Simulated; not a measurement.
C4H12O4SW, that is [WS(OMe)4]- with one electron fewer. Total charge 0; triplet. Geometry PBE-D4/def2-SVP, that of the charge -1 doublet; atoms count from 1.

Cartesian coordinates in Å:
```
W -0.089 -0.458 0.358
S -0.413 -2.169 1.691
O 0.171 1.172 1.457
C -0.806 1.988 2.033
H -0.439 3.043 2.109
H -1.054 1.651 3.072
H -1.753 1.983 1.445
O -1.848 0.356 -0.068
C -2.777 -0.063 -1.023
H -2.284 -0.547 -1.899
H -3.380 0.806 -1.389
H -3.496 -0.805 -0.591
O -0.154 -1.089 -1.521
C 0.863 -1.696 -2.261
H 0.737 -1.477 -3.352
H 0.842 -2.811 -2.143
H 1.873 -1.347 -1.942
O 1.859 -0.289 0.016
C 2.823 0.313 0.827
H 2.399 1.155 1.423
H 3.667 0.705 0.206
H 3.260 -0.422 1.551
```

In the def2 sets W takes a core potential; there is no spin–orbit coupling.

Question: Estimate the Mulliken populations from the PBE0/def2-SVP orbitals of the program.

Answer: 
| atom | charge (e) | spin (α − β) | d electrons |
| --- | --- | --- | --- |
| W1 | 1.07 | 0.81 | 3.97 |
| S2 | -0.14 | 0.74 | – |
| O3 | -0.52 | 0.07 | – |
| C4 | 0.11 | 0.01 | – |
| H5 | 0.04 | 0.00 | – |
| H6 | 0.05 | 0.01 | – |
| H7 | 0.07 | 0.01 | – |
| O8 | -0.51 | 0.11 | – |
| C9 | 0.11 | 0.01 | – |
| H10 | 0.08 | 0.01 | – |
| H11 | 0.04 | 0.00 | – |
| H12 | 0.05 | 0.01 | – |
| O13 | -0.52 | 0.07 | – |
| C14 | 0.11 | 0.01 | – |
| H15 | 0.04 | 0.00 | – |
| H16 | 0.05 | 0.01 | – |
| H17 | 0.07 | 0.01 | – |
| O18 | -0.51 | 0.11 | – |
| C19 | 0.11 | 0.01 | – |
| H20 | 0.08 | 0.01 | – |
| H21 | 0.04 | 0.00 | – |
| H22 | 0.05 | 0.01 | – |
Mulliken values and Mayer orders depend strongly on the basis.

Question: Where does the spin sit?

Answer: Summed by element: W 0.81, S 0.74, O 0.36, C 0.04, H 0.05, of 2 unpaired in all. Largest on single atoms: W1 0.81, S2 0.74, O18 0.11.

Question: And the Mayer bond orders between bonded heavy atoms (over 0.3)?

Answer: W1–S2 1.49 (2.19 Å); W1–O3 0.97 (1.98 Å); W1–O8 0.96 (1.98 Å); W1–O13 0.97 (1.98 Å); W1–O18 0.96 (1.98 Å); O3–C4 0.95 (1.40 Å); O8–C9 0.96 (1.40 Å); O13–C14 0.95 (1.40 Å); O18–C19 0.96 (1.40 Å).
